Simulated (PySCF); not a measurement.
## Radial density of Rn³⁺ (radon, charge +3)

r2SCAN, [Xe] 4f14 5d10 6s2 6p3, high-spin 4S determinant. Computed with PySCF 2.14 in x2c-QZVPPall (16s10p9d6f1g, 142 functions), with the spin-free X2C one-electron Hamiltonian (Gaussian nucleus).

```tsv
r (bohr)	4πr²ρ (e/bohr)	4πr²(ρα − ρβ)
0.0171	107.8	0.0315
0.0288	129.5	0.0574
0.0484	164.9	0.0215
0.0814	128.9	0.0161
0.137	155.3	0.0807
0.230	90.83	0.0683
0.388	96.83	0.0320
0.652	34.00	0.4739
1.10	18.03	-0.0562
1.84	4.967	1.9948
3.10	0.7022	0.5727
5.22	0.005074	0.0048
```

Densities and radii are taken from the X2C orbitals without a picture-change correction, which distorts them close to the nucleus.

Spin-orbit coupling, which splits the p, d and f shells strongly at this Z, is absent. Spin-orbit coupling is strong in this species (close to jj coupling), so the high-spin LS determinant is a model state, not a physical level.

(1) Where is the radial spin density 4πr²(ρα − ρβ) most negative, and why is it negative at all?

Results:

(1) Around r = 1.10 bohr, down to -0.0562 e/bohr: exchange with the open shell polarises the paired shells in an unrestricted calculation.
